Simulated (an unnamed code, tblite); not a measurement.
Forces on HAT-CN, `N#Cc1nc2c3nc(C#N)c(C#N)nc3c3nc(C#N)c(C#N)nc3c2nc1C#N` at its r2SCAN-D4/def2-SVP geometry. Total charge 0; singlet.

The xTB rows come from tblite. Single mean-field runs in def2-TZVP are fitted with def2-universal-jkfit.

GFN2-xTB (tblite), largest force 2.48 eV/Å:

```xyz
30
positions Å, forces eV/Å
N    -1.787   -4.375    3.898    0.661    2.046   -1.227
C    -1.475   -3.418    3.314   -0.494   -1.485    0.939
C    -1.095   -2.219    2.621   -0.047   -0.186    0.071
N    -0.738   -2.316    1.350   -0.001    0.516    0.261
C    -0.386   -1.191    0.716    0.043   -0.048   -0.163
C     0.014   -1.268   -0.688   -0.052   -0.031    0.165
N     0.016   -2.461   -1.293    0.151    0.488   -0.273
C     0.384   -2.503   -2.565   -0.007   -0.194   -0.066
C     0.392   -3.776   -3.229    0.033   -1.585   -0.903
N     0.407   -4.796   -3.789   -0.027    2.177    1.177
C     0.766   -1.312   -3.269    0.059    0.024   -0.195
C     1.163   -1.375   -4.647    0.494   -0.150   -1.750
N     1.481   -1.452   -5.764   -0.679    0.147    2.376
N     0.764   -0.130   -2.670   -0.155   -0.474    0.295
C     0.392   -0.087   -1.385    0.011    0.169    0.047
C     0.380    1.204   -0.699    0.014   -0.134   -0.113
N     0.740    2.299   -1.377   -0.161    0.017    0.556
C     0.720    3.456   -0.731    0.059    0.150   -0.127
C     1.103    4.640   -1.447    0.476    1.543   -0.849
N     1.410    5.615   -2.004   -0.655   -2.064    1.200
C     0.328    3.531    0.648   -0.012    0.163    0.124
C     0.313    4.792    1.334    0.003    1.634    0.812
N     0.310    5.826    1.867    0.013   -2.192   -1.149
N    -0.028    2.447    1.320    0.157   -0.043   -0.556
C    -0.009    1.278    0.668   -0.053   -0.121    0.116
C    -0.397    0.065    1.385    0.038    0.164   -0.051
N    -0.758    0.162    2.670    0.009   -0.505   -0.283
C    -1.105   -0.952    3.297   -0.051    0.045    0.194
C    -1.493   -0.864    4.676   -0.504    0.041    1.753
N    -1.812   -0.819    5.794    0.675   -0.112   -2.379
```

r2SCAN-D4/def2-TZVP (unnamed code), largest force 0.96 eV/Å:

```
N 0.255 0.799 -0.469
C -0.173 -0.539 0.320
C -0.010 0.156 0.120
N -0.018 0.046 0.080
C 0.020 0.202 0.039
C 0.042 0.197 -0.043
N 0.028 0.037 -0.082
C 0.060 0.142 -0.122
C 0.006 -0.573 -0.307
N -0.008 0.849 0.450
C -0.048 -0.178 0.067
C 0.178 -0.036 -0.624
N -0.265 0.049 0.922
N -0.011 -0.094 -0.004
C -0.063 -0.128 0.150
C -0.063 -0.054 0.190
N -0.015 0.056 0.074
C -0.048 0.043 0.186
C 0.173 0.540 -0.317
N -0.256 -0.796 0.473
C 0.058 0.023 -0.187
C -0.005 0.574 0.304
N 0.008 -0.847 -0.453
N 0.030 0.048 -0.076
C 0.043 -0.074 -0.188
C 0.021 -0.144 -0.146
N -0.014 -0.093 0.007
C -0.010 -0.186 -0.064
C -0.177 0.032 0.624
N 0.261 -0.052 -0.923
```

PBE0-D4/def2-TZVP (unnamed code), largest force 1.66 eV/Å:

```
N 0.443 1.367 -0.823
C -0.369 -1.146 0.682
C 0.109 0.459 -0.134
N -0.040 0.351 0.310
C -0.044 0.215 0.264
C 0.106 0.185 -0.268
N 0.139 0.318 -0.319
C 0.036 0.473 0.124
C 0.014 -1.219 -0.654
N -0.019 1.455 0.790
C -0.151 -0.093 0.456
C 0.380 -0.078 -1.329
N -0.454 0.102 1.589
N -0.101 -0.441 0.131
C -0.061 -0.336 0.039
C -0.065 0.153 0.301
N -0.109 0.137 0.437
C -0.145 -0.329 0.332
C 0.367 1.151 -0.674
N -0.437 -1.382 0.800
C 0.041 -0.365 -0.324
C -0.010 1.224 0.646
N 0.008 -1.467 -0.766
N 0.143 0.089 -0.440
C 0.106 0.121 -0.304
C -0.041 -0.339 -0.031
N -0.031 -0.454 -0.119
C 0.110 -0.144 -0.455
C -0.377 0.067 1.330
N 0.452 -0.072 -1.591
```

Wall-clock times with 30 atoms in the input: PBE0-D4/def2-TZVP single point in the unnamed code, 4.9 s on one NVIDIA H100 GPU, with 4 threads; r2SCAN-D4/def2-TZVP single point in the unnamed code, 5.5 s on one NVIDIA H100 GPU, with 4 threads. They ran on 4 threads of AMD EPYC 7R13, plus one NVIDIA H100 GPU. The times give a sense of scale, and aren't a controlled comparison. The hosts and some GPUs were shared, so the times are rough. The unnamed code was a development build.
